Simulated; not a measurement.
Consider the ligand exchange at the Si–C bond: `O[C@@H](F)[Si@H](O)F` + `[NH2][GeH2][OH]` → `[OH][GeH2][NH][SiH](O)F` + `OCF`.

Computed with an electronic-structure code on PBE0-D4/def2-TZVP structures; ΔE is electronic, products minus reactants. CCSD(T)/CBS adds triple-zeta CCSD(T) − MP2 to the extrapolated MP2 energy (def2 sets, frozen cores). Functionals use def2-TZVPP. B3LYP here is the variant with VWN-RPA as its local correlation; programs differ in this. For Ge outer-core shells are correlated without core-valence functions, which leaves a few kJ/mol of doubt a bond. Scalar relativity is left out up to krypton. Each species was taken in one conformer, which may not be the lowest.

| level | ΔE (kJ/mol) | difference from CCSD(T)/CBS |
| --- | --- | --- |
| PBE-D4 | -115.1 | 14.2 |
| r2SCAN-D4 | -124.3 | 5.0 |
| PBE0-D4 | -124.0 | 5.3 |
| B3LYP-D4 | -126.2 | 3.1 |
| ωB97X-V | -124.4 | 4.9 |
| B2PLYP | -127.0 | 2.3 |
| r2SCAN | -123.3 | 6.0 |
| PBE0 | -120.8 | 8.5 |
| MP2/def2-TZVPP | -135.8 | -6.5 |
| SCS-MP2/def2-TZVPP | -133.4 | -4.1 |
| CCSD(T)/def2-TZVPP | -131.8 | -2.5 |
| HF/def2-QZVPP | -136.7 | -7.4 |
| MP2/def2-QZVPP | -134.5 | -5.2 |
| SCS-MP2/def2-QZVPP | -132.0 | -2.7 |
| HF/CBS(def2) | -136.7 | -7.4 |
| CCSD/CBS(def2) | -129.9 | -0.6 |
| CCSD(T)/CBS | -129.3 | 0 |

Largest T1 diagnostic among the species: 0.012.

The D4 term adds −5.8 kJ/mol with B3LYP and −3.2 kJ/mol with PBE0; it sums over pairs of atoms, weighted by their polarisabilities, and B3LYP, whose exchange is more repulsive, gets the larger term. From PBE to PBE0 (25 % exact exchange), in def2-TZVPP and without D4, ΔE moves by −9.3 kJ/mol.

CCSD(T)/CBS has its own doubt, a few kJ/mol and more with outer-core shells, so smaller differences from it don't rank the levels.

Wall times of runs on species here (6 to 12 atoms): PBE-D4/def2-TZVPP single point (4 runs), 0.85 to 4.3 s each on 2 to 4 threads, plus one NVIDIA H100 GPU for one of the runs; PBE0-D4/def2-TZVP vibrational analysis (3 runs), 24 s to 1.9 min each on 2 to 4 threads. They ran on AMD EPYC 7R13 or Arm Neoverse V1 (where recorded). Some hosts and some GPUs were shared with other jobs. The program was a development build.
